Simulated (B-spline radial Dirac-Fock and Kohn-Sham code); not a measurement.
# Magnetic form factor of the 5d shell of At¹⁴⁺

System: the At¹⁴⁺ ion in the configuration [Xe] 4f14 5d3.

The run's input, task.json:

```json
{"items": [{
  "Z": 85,
  "q": 14,
  "cfg": [[1, 0, 2], [2, 0, 2], [2, 1, 6], [3, 0, 2], [3, 1, 6], [3, 2, 10], [4, 0, 2], [4, 1, 6], [4, 2, 10], [4, 3, 14], [5, 0, 2], [5, 1, 6], [5, 2, 3]],
  "A": 210,
  "rrms": 5.5391,
  "do": ["scatter"],
  "s": [0.0, 0.05, 0.1, 0.15, 0.2, 0.25, 0.3, 0.35, 0.4, 0.45, 0.5, 0.6, 0.7, 0.8, 0.9, 1.0, 1.1, 1.2, 1.4, 1.6, 1.8, 2.0, 2.5, 3.0, 3.5, 4.0, 5.0, 6.0],
  "pz": [0, 0.1, 0.2, 0.3, 0.4, 0.5, 0.6, 0.8, 1.0, 1.2, 1.4, 1.6, 1.8, 2.0, 2.5, 3.0, 4.0, 5.0, 7.0, 10.0, 15.0, 20.0, 30.0, 40.0, 60.0, 100.0],
  "hv_scatter": [1000, 2000, 5000, 10000, 20000, 30000, 50000, 500000]
}]}
```

Launch: `python xray_run.py task.json out`

Model: relativistic Hartree-Fock (Dirac-Fock) wave functions, averaged over the configuration. Program: a radial B-spline solver. ⟨j_K⟩ is the integral of the 5d radial density with the spherical Bessel function j_K(4πsr), s = sin θ/λ.

```
s (Å⁻¹)     ⟨j0⟩     ⟨j2⟩     ⟨j4⟩
      0   1.0000   0.0000   0.0000
   0.05   0.9809   0.0076   0.0000
    0.1   0.9255   0.0294   0.0003
   0.15   0.8391   0.0623   0.0015
    0.2   0.7295   0.1021   0.0044
   0.25   0.6062   0.1436   0.0098
    0.3   0.4788   0.1820   0.0183
   0.35   0.3563   0.2130   0.0300
    0.4   0.2457   0.2338   0.0444
   0.45   0.1519   0.2430   0.0608
    0.5   0.0776   0.2407   0.0779
    0.6  -0.0130   0.2070   0.1090
    0.7  -0.0401   0.1506   0.1287
    0.8  -0.0289   0.0910   0.1326
    0.9  -0.0030   0.0418   0.1216
      1   0.0220   0.0092   0.1005
    1.1   0.0386  -0.0074   0.0750
    1.2   0.0453  -0.0114   0.0501
    1.4   0.0375  -0.0003   0.0133
    1.6   0.0196   0.0146  -0.0024
```

Radial moments of the shell: ⟨r²⟩ = 1.044, ⟨r⁴⟩ = 1.551, ⟨r⁶⟩ = 3.051 in powers of bohr.

Values without a named source are computed, but for edge energies of neutral atoms, which are taken from tables.
